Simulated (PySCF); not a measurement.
dimethyl thioether (C$_{2}$H$_{6}$S), singlet, geometry from GFN2-xTB.

Here is a job for PySCF.
```python
from pyscf import gto, scf, dft, solvent

mol = gto.M(
    atom='''
C    -0.00785030    1.37740407   -0.51360720
S     0.00254915   -0.00233310    0.66481604
C     0.00387440   -1.37376512   -0.52330710
H    -0.00953359    2.29198623    0.06939964
H     0.88368653    1.33243683   -1.13329467
H    -0.90367752    1.32479552   -1.12646809
H     0.01000382   -2.29241661    0.05323624
H    -0.89238709   -1.32447364   -1.13580872
H     0.89497696   -1.31683233   -1.14263530
''',
    basis='6-31g*',
    verbose=4,
)

mf = dft.RKS(mol)
mf.xc = 'm062x'
mf = mf.PCM()
mf.with_solvent.method = 'IEF-PCM'
mf.with_solvent.eps = 8.93
mf.with_solvent.vdw_scale = 1.1
mf.kernel()
```

Problem. Give the number of basis functions at the level PySCF with M062X/6-31G*, IEF-PCM(dichloromethane).

Solution. 58

Problem. What is the computed total energy (M062X/6-31G*, IEF-PCM(dichloromethane))?

Solution. -477.9239 Eh

Problem. Estimate the nuclear repulsion energy that M062X/6-31G*, IEF-PCM(dichloromethane) returns for this input.

Solution. 110.9206 Eh

Problem. Estimate the Mulliken (on the basis functions themselves) charges in atom order that M062X/6-31G*, IEF-PCM(dichloromethane) returns for this input.

Solution. C1 -0.64, S2 0.01, C3 -0.64, H4 0.22, H5 0.21, H6 0.21, H7 0.22, H8 0.21, H9 0.21

Problem. Roughly what does it cost on one core?

Solution. roughly 30 core-seconds.
